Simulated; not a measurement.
Z-matrix (Å, degrees):
```
Al
Si 1 2.756
Si 1 2.626 2 53.4
P 1 2.462 2 98.9 3 -23.0
H 1 1.586 2 111.6 3 96.7
H 1 1.587 2 92.7 3 -133.3
C 2 1.912 1 105.0 3 21.1
H 2 1.482 1 118.1 3 -105.3
H 2 1.481 1 96.0 3 135.1
H 3 1.483 1 103.6 2 97.8
H 4 1.426 1 89.8 2 -66.1
H 7 1.087 2 117.7 1 -139.0
H 7 1.089 2 112.4 1 88.8
```

The species carries charge 0 and has multiplicity 1.

Question: List the CAM-B3LYP/def2-TZVPP orbital energies in eV. (Estimate.)

Answer: The calculation gave: Occupied: -2098.49, -1802.02, -1801.31, -1525.85, -279.09, -179.81, -146.57, -145.91, -129.79, -129.74, -129.70, -113.89, -101.97, -101.86, -101.84, -101.24, -101.23, -101.21, -74.56, -74.51, -74.42, -22.27, -19.64, -16.79, -15.58, -14.14, -13.01, -12.66, -11.57, -11.30, -10.66, -9.88, -9.48, -8.81, -7.94. Lowest empty: -0.50, 0.14, 0.88, 1.05, 1.28, 1.60, 2.02, 2.49.
